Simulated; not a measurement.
The numbers below are computed, except where a source is named.
Task: Species: Fm62+. Configuration: [Kr] 4d2. Level of theory: Dirac Kohn-Sham, BLYP, spin-unpolarised, spherical densities, finite nucleus; open shells fill j = l - 1/2 first; Fermi nuclear charge, rms radius 5.89 fm (estimated from 0.836 A^(1/3) + 0.57 fm) (a radial shooting solver on a logarithmic mesh with Libxc functionals). Some entries of the table are withheld. Estimate them.

| orbital | occ. | eigenvalue (eV) | <r^2> (bohr^2) | <r> (bohr) |
|---|---|---|---|---|
| 1s1/2 | 2 | -145850.3 | 0.0002052 | (1) |
| 2s1/2 | 2 | -31117.98 | 0.002972 | 0.04944 |
| 2p1/2 | 2 | -30266.04 | 0.002001 | 0.03947 |
| 2p3/2 | 4 | -24410.24 | 0.003150 | 0.05082 |
| 3s1/2 | 2 | -10657.13 | (2) | 0.1279 |
| 3p1/2 | 2 | -10271.40 | (3) | 0.1193 |
| 3p3/2 | 4 | -8850.149 | (4) | 0.1385 |
| 3d3/2 | 4 | -8261.894 | 0.01645 | 0.1186 |
| 3d5/2 | 6 | -7985.456 | 0.01789 | 0.1242 |
| 4s1/2 | 2 | -5037.788 | 0.07473 | 0.2572 |
| 4p1/2 | 2 | (5) | 0.07219 | 0.2517 |
| 4p3/2 | 4 | (6) | 0.08889 | 0.2798 |
| 4d3/2 | 2 | -4121.751 | 0.08130 | 0.2661 |
| 4d5/2 | 0 | -4026.983 | 0.08568 | 0.2735 |
| 5s1/2 | 0 | -2922.436 | (7) | 0.4400 |
| 5p1/2 | 0 | -2837.076 | 0.2164 | 0.4382 |
| 5p3/2 | 0 | -2625.764 | 0.2554 | 0.4766 |

Result: 
(1) 1s1/2 <r> (bohr): 0.01201
(2) 3s1/2 <r^2> (bohr^2): 0.01887
(3) 3p1/2 <r^2> (bohr^2): 0.01672
(4) 3p3/2 <r^2> (bohr^2): 0.02230
(5) 4p1/2 eigenvalue (eV): -4863.221
(6) 4p3/2 eigenvalue (eV): -4382.576
(7) 5s1/2 <r^2> (bohr^2): 0.2171

Timing: the calculation behind this took 0.09 s of wall time on one thread (processor not recorded).
